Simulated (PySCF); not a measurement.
## What settings do to a single point of TlI3

The sound run of TlI3 (singlet) uses PySCF 2.14.0, RKS PBE, Tl def2-SVP with ECP60, I def2-SVP with ECP28; non-relativistic Hamiltonian with scalar-relativistic core potentials where named; density fitting; no spin-orbit coupling, grid (50, 194), threshold 1e-8 Eh and 55 cycles, at the relaxed geometry:

```xyz
4

Tl    0.0898    0.0000    0.0000
I    -1.2880    0.0000    2.3916
I    -1.2880    0.0000   -2.3916
I     2.8518    0.0000    0.0000
```

There Tl1 has a Mulliken charge of 0.34 e and the dipole about the centre of mass is 0.01 D. Each run below changes one thing and starts from free metal ions and neutral atoms unless it says otherwise; with 55 cycles, smearing, a level shift and second-order steps follow where DIIS fails, and their cycles count. Energy shifts count from the sound run.

| change | outcome | cycles | energy shift (eV) | largest force component (eV/Å) | charge on Tl1 (e) | dipole about the centre of mass (D) |
| --- | --- | --- | --- | --- | --- | --- |
| all coordinates × 1.05 | converged | 9 | 0.17 | 0.75 | 0.39 | 0.01 |
| threshold 0.001 | converged | 5 | 0.0013 | 0.03 | 0.34 | 0.08 |
| grid (15, 26) | converged | 9 | 5.63 | 0.43 | 0.33 | 0.40 |

How does the run with this change end: charge changed by +5, spin kept, limit 95 cycles?

outcome refused.

Unsound on purpose, so not properties of the compound: grid (15, 26).

Forces carry noise of the integration grid, about 0.01 to 0.03 eV/Å.

Time and hardware: 5 of the runs behind this (PySCF; inputs of 4 atoms) needed 5.3 to 63 s of wall time each (median 6.3 s), on 2 threads of Arm Neoverse V1. The hosts were shared with other jobs.
